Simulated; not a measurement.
Family: hydrosilsesquioxane cages (HSiO1.5)n. Gas-phase values, no solvent. Each species was relaxed from one start; no search for lower structures was made at this level.

These are the program with PBE0-D3(BJ)/def2-SVP // PBE-D3(BJ)/def2-SVP values and carry that method's errors.

```json
[
 {"species": "(HSiO1.5)4 cage, tetrahedron", "LUMO (eV)": "[?]", "HOMO–LUMO gap (eV)": "10.18"},
 {"species": "(HSiO1.5)6 cage, 3-membered prism", "LUMO (eV)": "0.67", "HOMO–LUMO gap (eV)": "10.15"},
 {"species": "(HSiO1.5)8 cage, 4-membered prism", "LUMO (eV)": "0.45", "HOMO–LUMO gap (eV)": "9.39"},
 {"species": "(HSiO1.5)10 cage, 5-membered prism", "LUMO (eV)": "0.60", "HOMO–LUMO gap (eV)": "[?]"},
 {"species": "(HSiO1.5)12 cage, 6-membered prism", "LUMO (eV)": "0.75", "HOMO–LUMO gap (eV)": "9.77"},
 {"species": "(HSiO1.5)20 cage, dodecahedron", "LUMO (eV)": "0.85", "HOMO–LUMO gap (eV)": "[?]"}
]
```

Task: Some entries are withheld; supply them.

Result: 
- (HSiO1.5)4 cage, tetrahedron, LUMO (eV): 0.73
- (HSiO1.5)10 cage, 5-membered prism, HOMO–LUMO gap (eV): 9.64
- (HSiO1.5)20 cage, dodecahedron, HOMO–LUMO gap (eV): 9.92
